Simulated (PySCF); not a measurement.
A series of derivatives of CC1C[SiH2]C=C1[SiH3]

Parent skeleton `[CH3:1][CH:2]1[CH2:3][SiH2:4][CH:5]=[C:6]1[SiH3:7]`; one hydrogen on atom 1 is replaced by X. Hydrogens on one atom are averaged.

- PBE0/pcSseg-1 with gauge-including orbitals
- geometry: GFN2-xTB
- program: PySCF 2.14.0 with density-fitted response routines
- no solvent, averaged over atoms made equivalent by symmetry, fast rotation or ring inversion, single conformer, non-relativistic Hamiltonian

Shifts are taken against calculated references (same method and geometry level): $^{13}$C (σref 186.93), $^{29}$Si (σref 349.16), $^{1}$H (σref 31.72) vs TMS.

(1) Give δ (ppm) for X = NHCH3, CHF2, Cl, CH2CN, OCH3, N=CH2, CH2OH.

(2) Which position responds most, and to which substituents?

## Answers

(1) 
```csv
X,SMILES,C1,C2,C3,Si4,C5,C6,Si7,H(C1),H(C2)
NHCH3,CNC[C@@H]1C[SiH2]C=C1[SiH3],59.5,51.4,21.5,-37.2,143.6,181.9,-94.1,2.87,3.21
CHF2,FC(F)C[C@H]1C[SiH2]C=C1[SiH3],45.2,49.7,15.0,-33.4,148.7,177.7,-75.8,1.67,3.19
Cl,[SiH3]C1=C[SiH2]C[C@@H]1CCl,54.2,59.1,14.6,-36.1,154.2,172.4,-75.4,3.23,3.23
CH2CN,N#CCC[C@@H]1C[SiH2]C=C1[SiH3],36.5,54.7,14.1,-28.4,152.2,175.3,-76.0,1.97,3.54
OCH3,COC[C@H]1C[SiH2]C=C1[SiH3],85.1,56.1,9.9,-30.4,144.2,181.3,-81.8,3.19,3.55
N=CH2,C=NC[C@@H]1C[SiH2]C=C1[SiH3],76.9,59.2,12.8,-32.4,143.1,183.2,-84.5,3.52,3.20
CH2OH,OCC[C@@H]1C[SiH2]C=C1[SiH3],43.2,54.2,15.0,-28.2,149.1,175.9,-77.9,1.78,3.47
```

(2) C1: from 36.5 ppm with CH2CN to 85.1 ppm with OCH3.

Cost: 7 timed runs behind this (PBE0/pcSseg-1 NMR shielding; inputs of 19 to 24 atoms) took 76 s to 2.9 min of wall time each (median 1.7 min), on one thread of various AMD EPYC and Intel Xeon processors. The hosts were shared, so the times are rough.
